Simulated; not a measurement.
Species: the carbon ion C4+. Configuration: 1s1.75 2s0.25 (fractional occupations, a model configuration).

Method: scalar-relativistic Kohn-Sham, exchange-only r2SCAN, spin-unpolarised, spherical densities, finite nucleus; meta-GGA in the generalised Kohn-Sham scheme; Fermi nuclear charge, rms radius 2.4702 fm; computed with a radial shooting solver on a logarithmic mesh with Libxc functionals.

Energy parts (eV):
part                 energy
total              -806.572
kinetic             807.305
electron-nucleus  -1692.533
Hartree             161.636
exchange            -82.980

Orbitals (lengths in bohr, moments of r in powers of bohr; <r^-3> diverges for s and p1/2):
orbital  occ.  eigenvalue (eV)     <r>    <r^2>    <r^4>  <r^-3>
1s       1.75        -374.3838  0.2637  0.09357  0.02260       -
2s       0.25         -72.2529   1.216    1.722    4.916       -
2p          0         -64.1402   1.096    1.451    3.982   4.517

The highest occupied level is 2s at -72.253 eV. The density falls to 0.001 e/bohr^3 at r = 1.99 bohr. Summed over all electrons, <r^2> = 0.5942 bohr^2, which gives a Langevin (diamagnetic) susceptibility term of -0.471 x 10^-6 cm^3/mol. The electron density at the nucleus is 113.5 e/bohr^3 (large components only).

Timing: the run behind this took 0.06 s (wall time) on one thread (processor not recorded).
